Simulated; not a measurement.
The input (input.yaml):

```yaml
crystal:
  periodic: [false, false, false]
  atoms:
    - { symbol: B, position_ang: [-0.07408, 0.238786, 0.214994] }
    - { symbol: H, position_ang: [-0.386824, -0.294566, 1.395678] }
    - { symbol: F, position_ang: [1.198587, -0.129406, -0.09941] }
    - { symbol: C, position_ang: [-1.303097, 0.039092, -0.759893] }
    - { symbol: H, position_ang: [-1.436555, -1.030597, -0.999725] }
    - { symbol: H, position_ang: [-2.253799, 0.405847, -0.336021] }
    - { symbol: H, position_ang: [-1.128229, 0.578624, -1.706923] }
    - { symbol: S, position_ang: [-0.084281, 2.257632, 0.874593] }
    - { symbol: H, position_ang: [1.201133, 2.230195, 1.320177] }
    - { symbol: H, position_ang: [-0.304653, 0.769593, 1.55393] }
basis:
  gaussian: { orbitals: "6-31G*" }
hamiltonian:
  xc: pbe
  dispersion: d4
phonons: {}
```

Run as:

```bash
$ dft run input.yaml --threads 1 --pin off --max-ram 2048MiB --backend cpu --events-out ev --progress --plain --runs-dir out
```

Hardware: 1 thread of Intel(R) Xeon(R) Platinum 8124M CPU @ 3.00GHz (Skylake/Cascade Lake), on a shared host.

Problem. Roughly how long does this run take, and how much memory?

Solution. 75 s, with a peak of 0.12 GiB, for 0 ionic steps.
